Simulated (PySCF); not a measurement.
All values below come from PBE-D3(BJ)/def2-TZVP // TPSS-D3(BJ)/def2-SVP in PySCF 2.14.0. Isolated molecules, 0 K electronic values unless said otherwise. One relaxed conformer stands for a flexible species; it need not be the lowest. 

Reference species: [Zn(NH2)(SH)] (neutral, multiplicity 1).

```
Quantity                                  Result
----------------------------------------  ------
coordination number                            2
charge on the central atom (meta-Löwdin)  1.06 e
```

Changed species: [Zn(NH2)(Cl)] (Y = Cl; the reference has Y = SH).

**Question.** What does the change do to the coordination number and charge on the central atom (meta-Löwdin)?

**Answer.** the coordination number stays at 2; the charge on the central atom (meta-Löwdin) goes up slightly, from 1.064 e to 1.125 e.
